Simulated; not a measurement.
Dispersion coefficients C6 (hartree bohr^6) between ground-configuration atoms and ions, from the Casimir-Polder integral (3/pi) of alpha_A(iw) alpha_B(iw). All-electron calculation, scalar-relativistic Kohn-Sham, LB94 model potential, spin-unpolarised, spherical densities, finite nucleus; Fermi nuclear charge, rms radius of each element as measured or else 0.836 A^(1/3) + 0.57 fm. Program: a radial shooting solver on a logarithmic mesh with Libxc functionals. Response by self-consistent Sternheimer equations with the Hartree and adiabatic LDA kernel, the relativistic mass of each level held fixed and spin-orbit coupling left out. For heavy and open-shell atoms this level of theory can miss by tens of per cent.

C6,Pr,Pr+,Pr2+,Pr3+,Pr4+,Pr5+,Pr6+
Pr,2413,,,,,,
Pr+,1160,575.0,,,,,
Pr2+,303.7,167.7,67.78,,,,
Pr3+,221.0,125.6,54.22,43.88,,,
Pr4+,177.9,102.2,45.40,36.94,31.19,,
Pr5+,149.2,86.35,39.05,31.88,26.99,23.39,
Pr6+,123.8,71.69,32.50,26.55,22.50,19.51,16.29

Static polarisabilities (bohr^3): Pr ([Xe] 4f3 6s2) 156.4, Pr+ ([Xe] 4f3 6s1) 65.88, Pr2+ ([Xe] 4f3) 11.80, Pr3+ ([Xe] 4f2) 7.185, Pr4+ ([Xe] 4f1) 5.602, Pr5+ ([Xe]) 4.621, Pr6+ ([Kr] 4d10 4f1 5s2 5p4) 3.832. The combination rule 2 Ca Cb / ((alpha_b/alpha_a) Ca + (alpha_a/alpha_b) Cb) gives 302.8 for Pr-Pr2+, against 303.7 from the integral.

Cost: 7 timed runs behind this needed 0.57 to 4 s of wall time each (median 0.69 s), on one thread (processor not recorded).
